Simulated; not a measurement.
Question: Neutral roentgenium, [Rn] 5f14 6d10 7s1. Calculated with a radial shooting solver on a logarithmic mesh with Libxc functionals: non-relativistic Kohn-Sham, exchange-only LDA, spin-polarised, spherical densities, point nucleus. Every spin shell is full or empty, so the densities are truly spherical. Functionals are evaluated on that one density, not self-consistently. Rank these exchange functionals by their error against the exact value of the orbitals, and give that value: LDA, B88, revPBE, PW91, PW86, AM05, APBE, r2SCAN, Tao-Mo.

Answer: Exact: -586.687 hartree. From best to worst, with 100 (|E| - |E exact|)/|E exact| (equal figures are ties): PW91 +0.01, B88 +0.03, APBE +0.16, r2SCAN -0.27, revPBE -0.28, PW86 -0.51, Tao-Mo -0.84, AM05 -3.15, LDA -3.29.

Run time: the calculation behind this needed 0.4 s of wall time on one thread (processor not recorded).
